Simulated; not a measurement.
Reactions of `[CH3][GeH]([SiH3])[Cl]`.

Computed with an electronic-structure code on PBE0-D4/def2-TZVP structures; ΔE is electronic, products minus reactants. CBS: MP2 limit from def2 TZ/QZ plus the TZ coupled-cluster correction, frozen cores. This one scheme is used for every species. Functionals use def2-TZVPP. For Br, Ga, Ge outer-core shells are correlated without core-valence functions, which leaves a few kJ/mol of doubt a bond. Scalar relativity is left out up to krypton. Each species was taken in one conformer, which may not be the lowest.

```csv
reaction,B2PLYP (kcal/mol),ωB97X-V (kcal/mol),PBE0-D4 (kcal/mol),CCSD(T)/CBS(def2) (kcal/mol)
`[CH3][GeH]([SiH3])[Cl]` + H–F → `[CH3][GeH]([F])[SiH3]` + HCl,3.6,3.6,6.1,5.7
`[CH3][GeH]([SiH3])[Cl]` + `C=C(N)Br` → `C=C(Br)N[SiH3]` + `[CH3][GeH2][Cl]`,-8.1,-7.7,-5.1,-8.0
`[CH3][GeH]([SiH3])[Cl]` + `CC` → `C[CH2][GeH]([SiH3])[Cl]` + CH₄,0.3,-0.3,-0.5,-0.9
`[CH3][GeH]([SiH3])[Cl]` + `N=C(F)O[SiH3]` → `[CH3][GeH]([F])[Cl]` + `N=C([SiH3])O[SiH3]`,-25.0,-23.1,-20.0,-25.3
`[CH3][GeH]([SiH3])[Cl]` + `BCl` → `[SiH3][GeH]([Cl])[BH]Cl` + CH₄,-1.6,-1.7,-3.4,-2.3
`[CH3][GeH]([SiH3])[Cl]` + `[CH3][GaH][SiH3]` → `[CH3][Ga]([SiH3])[GeH]([CH3])[SiH3]` + HCl,9.2,10.1,6.8,6.8
`[CH3][GeH]([SiH3])[Cl]` + HCl → `[CH3][GeH]([Cl])[Cl]` + SiH₄,-16.9,-16.4,-14.2,-15.1
`[CH3][GeH]([SiH3])[Cl]` + CH₄ → `[CH3][GeH]([CH3])[SiH3]` + HCl,25.1,24.7,24.4,23.5
`[CH3][GeH]([SiH3])[Cl]` → `C[SiH](Cl)[GeH3]`,-6.5,-7.1,-7.6,-7.3
`[CH3][GeH]([SiH3])[Cl]` + `N[SiH](N)N` → `N[SiH](N)N[SiH3]` + `[CH3][GeH2][Cl]`,-9.3,-9.4,-6.9,-9.0
```

Largest T1 diagnostic: 0.014, for `N=C([SiH3])O[SiH3]`.

Wall-clock times of runs on species here (2 to 19 atoms): PBE0-D4/def2-TZVPP single point (23 runs), 0.15 to 14 s each on 2 to 4 threads, plus one NVIDIA H100 GPU for 3 of the runs; PBE0-D4/def2-TZVP vibrational analysis (16 runs), 1.2 s to 3.4 min each on 2 to 4 threads. They ran on various AMD EPYC, Arm Neoverse and Intel Xeon processors (where recorded). Some hosts and some GPUs were shared, and the program was a development build.
